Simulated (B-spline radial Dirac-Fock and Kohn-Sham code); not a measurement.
## Scattering functions of Po⁷⁹⁺

System: Po⁷⁹⁺ in the configuration [He] 2s2 2p1.

The run's input, task.json:

```json
{"items": [{
  "Z": 84,
  "q": 79,
  "cfg": [[1, 0, 2], [2, 0, 2], [2, 1, 1]],
  "A": 209,
  "rrms": 5.5628,
  "do": ["scatter"],
  "s": [0.0, 0.05, 0.1, 0.15, 0.2, 0.25, 0.3, 0.35, 0.4, 0.45, 0.5, 0.6, 0.7, 0.8, 0.9, 1.0, 1.1, 1.2, 1.4, 1.6, 1.8, 2.0, 2.5, 3.0, 3.5, 4.0, 5.0, 6.0],
  "pz": [0, 0.1, 0.15, 0.21, 0.31, 0.45, 0.66, 0.97, 1.4, 2.1, 3.0, 4.4, 6.4, 9.3, 14.0, 20.0, 29.0, 42.0, 62.0, 90.0, 130.0],
  "hv_scatter": [2000, 5000, 8047.8, 17479.3, 30000, 50000, 200000, 1000000]
}]}
```

Launch: `python xray_run.py task.json out`

Model: Dirac-Fock orbitals of the configuration average with a finite nucleus. Program: an atomic code on a B-spline grid. f₀ is the Fourier transform of the spherical electron density, S the Waller-Hartree incoherent function, and s = sin θ/λ. The electron scattering factor follows from the Mott-Bethe formula f_e = 0.023934 Å⁻¹·(Z − f₀)/s².

```tsv
s (Å⁻¹)	f₀	S	f_e (Å)
0	5.000	0.000	–
0.05	5.000	0.000	756.317
0.1	4.999	0.002	189.081
0.15	4.998	0.004	84.037
0.2	4.996	0.007	47.272
0.25	4.994	0.011	30.255
0.3	4.991	0.015	21.011
0.35	4.987	0.021	15.437
0.4	4.984	0.027	11.820
0.45	4.979	0.034	9.340
0.5	4.975	0.042	7.566
0.6	4.963	0.061	5.255
0.7	4.950	0.083	3.861
0.8	4.935	0.107	2.957
0.9	4.918	0.135	2.337
1	4.899	0.166	1.893
1.1	4.879	0.200	1.565
1.2	4.856	0.236	1.315
1.4	4.806	0.317	0.967
1.6	4.749	0.407	0.741
1.8	4.686	0.505	0.586
2	4.617	0.611	0.475
2.5	4.423	0.899	0.305
3	4.204	1.207	0.212
3.5	3.970	1.516	0.156
4	3.727	1.814	0.120
5	3.248	2.339	0.077
6	2.811	2.747	0.054
```

f₀ starts at the number of electrons, 5. The sum of ⟨r²⟩ over the electrons is 0.01388 bohr². For an ion f_e diverges as s goes to zero, because of the net charge.

Values without a named source are computed, but for edge energies of neutral atoms, which are taken from tables.
